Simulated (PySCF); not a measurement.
Compound: C4H8FNSi2.
Atom-mapped SMILES: `[N:1]#[C:2][C@@H:3]1[CH2:4][SiH2:5][SiH2:6][C@@H:7]1[F:8]` (hydrogens: H9 on C3; H10, H11 on C4; H12, H13 on Si5; H14, H15 on Si6; H16 on C7)

The same species was optimised twice, with GFN2-xTB and with PBE0-D3(BJ)/def2-SVP (PySCF), and the same property calculations (PySCF, gas phase) were run on both structures.

| coordinate | GFN2-xTB | PBE0-D3(BJ)/def2-SVP | change |
| --- | --- | --- | --- |
| Si5–Si6 (Å) | 2.321 | 2.343 | +0.022 |
| C2–C3 (Å) | 1.445 | 1.463 | +0.018 |
| N1≡C2 (Å) | 1.143 | 1.157 | +0.014 |
| C4–Si5 (Å) | 1.920 | 1.911 | -0.009 |
| Si6–C7 (Å) | 1.940 | 1.934 | -0.006 |
| C3–C4 (Å) | 1.537 | 1.543 | +0.006 |
| C7–F8 (Å) | 1.389 | 1.385 | -0.004 |
| C3–C7 (Å) | 1.537 | 1.537 | 0.000 |
| C2–C3–C4 (°) | 109.9 | 111.7 | +1.8 |
| C3–C7–Si6 (°) | 108.8 | 107.8 | -1.0 |
| C3–C7–F8 (°) | 109.1 | 108.2 | -0.9 |
| C2–C3–C7 (°) | 110.6 | 111.4 | +0.8 |
| N1–C2–C3 (°) | 179.1 | 179.7 | +0.6 |
| C4–Si5–Si6 (°) | 94.1 | 93.5 | -0.6 |
| Si6–C7–F8 (°) | 107.3 | 107.8 | +0.5 |
| C4–C3–C7 (°) | 111.2 | 110.9 | -0.3 |

Rotational constants: A = 2287, B = 1080, C = 848.4 MHz (GFN2-xTB) against A = 2266, B = 1060, C = 844.8 MHz (PBE0-D3(BJ)/def2-SVP). Point groups within 0.08 Å: C1 and C1.

On the GFN2-xTB structure: isotropic polarisability (au) 102.6 [wB97X-D/def2-SVPD]; HOMO (eV) -10.24 [wB97X-D/def2-SVPD]; LUMO (eV) 1.03 [wB97X-D/def2-SVPD]; dipole (D) 4.90 [wB97X-D/def2-SVPD].

Question: What do these properties become on the PBE0-D3(BJ)/def2-SVP structure?

Answer: 
```csv
property,level,on GFN2-xTB,on PBE0-D3(BJ)/def2-SVP,change
isotropic polarisability (au),wB97X-D/def2-SVPD,102.6,104.5,+1.9
HOMO (eV),wB97X-D/def2-SVPD,-10.24,-10.06,+0.18
LUMO (eV),wB97X-D/def2-SVPD,1.03,1.11,+0.08
dipole (D),wB97X-D/def2-SVPD,4.90,4.57,-0.33
"energy, GFN2-xTB geometry as zero (kcal/mol)",wB97X-D/def2-SVPD,0.0,-2.2,-2.2
```

The heavy atoms differ by 0.053 Å rms after alignment. Among bonds between heavy atoms Si5–Si6 changes most (+0.022 Å). Changes are differences of the printed values. Neither structure is proved a minimum here.

Note: wB97X-D ran without an empirical dispersion term, which enters the total energy and its gradient alone.

Wall-clock times with 16 atoms in the input: TDDFT wB97X-D/def2-SVPD (2 runs), 58 to 71 s each; PBE0-D3(BJ)/def2-SVP geometry optimisation, 1.7 min. They ran on one thread of Intel Xeon Platinum 8488C (where recorded). This isn't a like-for-like benchmark. Some hosts were shared with other jobs.
